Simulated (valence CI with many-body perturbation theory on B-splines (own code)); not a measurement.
Ac XXVI: what the settings do

Calculated by valence CI with perturbative core correlation (CI+MBPT): four valence electrons over a frozen Dirac-Fock core [Kr] 4d10 4f14, a basis of 6 s, 6 p, 5 d, 3 f, 1 g functions for each j, with the one-electron correlation potential Σ1 (screened to all orders), the two-electron term Σ2, the three-electron term Σ3, Breit, model QED; selected single and double excitations, second order for the rest, scaled by the run's own slope (own B-spline code, finite nucleus).

No measured spectrum was set against this ion. As an estimate, levels hold to about 250 cm⁻¹ or 0.2 % of their energy and the worst to 1 %, as in measured heavy ions of charge 2 to 7. The list stops below the first excitations out of the core.

The reference run has the lowest level (5s^2 5p1/2^2) J=0 and an ionisation energy of 767.783 eV. Its largest variational space holds 5851 state functions.

Levels are named by their leading jj configuration (3d3/2^4 stands for four electrons in 3d with j = 3/2), which in mixed levels can hold well under half, so a name can repeat and another be missing.

Changed runs:
A. size limit of the variational space 10000 → 3000; second order for the rest on → off
B. core polarisation of operators on → off
C. screening of Σ1 on → off
D. scale of Σ2 1 → 3 (bad on purpose)

Excitation energies of the reference run in cm⁻¹, and shifts in cm⁻¹:

| Level | Reference | A | B | C | D |
| --- | --- | --- | --- | --- | --- |
| (5s^2 5p1/2 5p3/2) J=1 | 418571 | +3.0 | 0 | +891 | +6468 |
| (5s^2 5p1/2 5p3/2) J=2 | 438219 | +18 | 0 | +893 | +5122 |
| (5s^2 5p3/2^2) J=2 | 872254 | +18 | 0 | +1786 | +10757 |
| (5s 5p1/2^2 5p3/2) J=2 | 899185 | +56 | 0 | +1127 | +11942 |
| (5s^2 5p3/2^2) J=0 | 914968 | +1.1 | 0 | +1789 | +7632 |
| (5s 5p1/2^2 5p3/2) J=1 | 963585 | +26 | 0 | +1142 | -2942 |
| Ionisation energy (eV) | 767.783 | -0.00023 | 0 | +0.344 | +1.607 |

No effect on these energies: B.

Timing: 5 timed runs behind this needed 59 to 66 s of wall time each (median 64 s), on one thread of Arm Neoverse V2. The hosts were shared with other jobs, which can slow a run.
